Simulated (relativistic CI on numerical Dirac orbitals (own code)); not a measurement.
Radial parameters of Bk XII

Method of calculation: Dirac-Coulomb-Breit CI, KLI orbitals optimised for each configuration, QED by a radiative potential, unscaled Slater integrals (own radial code, finite nucleus).

Slater integrals F^k, G^k are unscaled and averaged over j, outside the closed core [Xe] 4f14 5d10; ζ comes from projecting the Hamiltonian with its Breit term on Σ l·s of the shell.

- 5f⁴6s²6p²: F^2(5f,5f) = 105910, F^4(5f,5f) = 70838, F^6(5f,5f) = 52659, ζ(5f) = 4202.8, F^2(6p,6p) = 78851, F^2(5f,6p) = 73230, G^2(5f,6p) = 40740, G^4(5f,6p) = 32206, ζ(6p) = 107190 cm⁻¹; <r>(5f) = 0.9665, <r^2>(5f) = 1.073, <r>(6p) = 1.368, <r^2>(6p) = 2.078 (bohr units).
- 5f³6s6p⁴: F^2(5f,5f) = 107370, F^4(5f,5f) = 71908, F^6(5f,5f) = 53498, ζ(5f) = 4552.2, G^3(5f,6s) = 50805, F^2(6p,6p) = 79369, F^2(5f,6p) = 73572, G^2(5f,6p) = 40228, G^4(5f,6p) = 31934, G^1(6s,6p) = 97805, ζ(6p) = 108210 cm⁻¹; <r>(5f) = 0.9535, <r^2>(5f) = 1.044, <r>(6s) = 1.192, <r^2>(6s) = 1.575, <r>(6p) = 1.358, <r^2>(6p) = 2.049 (bohr units).

Averages of the first 2 configurations, taken without configuration mixing, which lowers the lowest level and can move excited configurations by several eV; other configurations of the list can lie among them:

```csv
Configuration,Parity,States,Average energy above the lowest level (eV)
5f⁴6s²6p²,even,15015,35.3
5f³6s6p⁴,odd,10920,73.2
```

Run time: the run behind this took 1.8 s of wall time on one thread (processor not recorded).
